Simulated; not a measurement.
Species: neutral nobelium. Configuration: [Rn] 5f14 6d0.5 7s1.5 (fractional occupations, a model configuration). Calculated with a radial shooting solver on a logarithmic mesh with Libxc functionals: Dirac Kohn-Sham, PBE, spin-unpolarised, spherical densities, point nucleus; open shells fill j = l - 1/2 first.

Unscreened Slater integrals over Kohn-Sham orbitals (eV). Large and small components are both included. Empty in this configuration: 6d5/2.

integral,value
"F0(6d3/2,6d3/2)",6.0517
"F2(6d3/2,6d3/2)",2.7042
"F0(6d3/2,7s1/2)",6.2395
"G2(6d3/2,7s1/2)",2.6627
"F0(6d3/2,5f7/2)",8.6266
"F2(6d3/2,5f7/2)",1.9315
"G3(6d3/2,5f7/2)",0.74495
"G5(6d3/2,5f7/2)",0.54335
"F0(6d3/2,5f5/2)",8.6597
"F2(6d3/2,5f5/2)",1.8511
"G1(6d3/2,5f5/2)",0.94050
"G3(6d3/2,5f5/2)",0.66614
"F0(6d3/2,6d5/2)",5.3094
"F2(6d3/2,6d5/2)",2.2898
"G2(6d3/2,6d5/2)",2.2711
"G4(6d3/2,6d5/2)",1.3945
"F0(7s1/2,7s1/2)",6.5356
"F0(7s1/2,5f7/2)",8.4050
"G3(7s1/2,5f7/2)",0.40494
"F0(7s1/2,5f5/2)",8.4306
"G3(7s1/2,5f5/2)",0.36176
"F0(7s1/2,6d5/2)",5.4923
"G2(7s1/2,6d5/2)",2.2963
"F0(5f7/2,5f7/2)",23.083
"F2(5f7/2,5f7/2)",11.219
"F4(5f7/2,5f7/2)",7.2742
"F6(5f7/2,5f7/2)",5.3267
"F0(5f7/2,5f5/2)",23.557
"F2(5f7/2,5f5/2)",11.481
"F4(5f7/2,5f5/2)",7.4542
"G2(5f7/2,5f5/2)",11.458
"G4(5f7/2,5f5/2)",7.4427
"G6(5f7/2,5f5/2)",5.4546
"F0(5f7/2,6d5/2)",7.0493
"F2(5f7/2,6d5/2)",1.2956
"F4(5f7/2,6d5/2)",0.58023
"G1(5f7/2,6d5/2)",0.65221
"G3(5f7/2,6d5/2)",0.45131
"G5(5f7/2,6d5/2)",0.32962
"F0(5f5/2,5f5/2)",24.056
"F2(5f5/2,5f5/2)",11.770
"F4(5f5/2,5f5/2)",7.6559
"F0(5f5/2,6d5/2)",7.0694
"F2(5f5/2,6d5/2)",1.2341
"F4(5f5/2,6d5/2)",0.53871
"G1(5f5/2,6d5/2)",0.55611
"G3(5f5/2,6d5/2)",0.39813
"G5(5f5/2,6d5/2)",0.29421
"F0(6d5/2,6d5/2)",4.7418
"F2(6d5/2,6d5/2)",2.0362
"F4(6d5/2,6d5/2)",1.2417

Time and hardware: the run behind this took 0.35 s on one thread (processor not recorded).
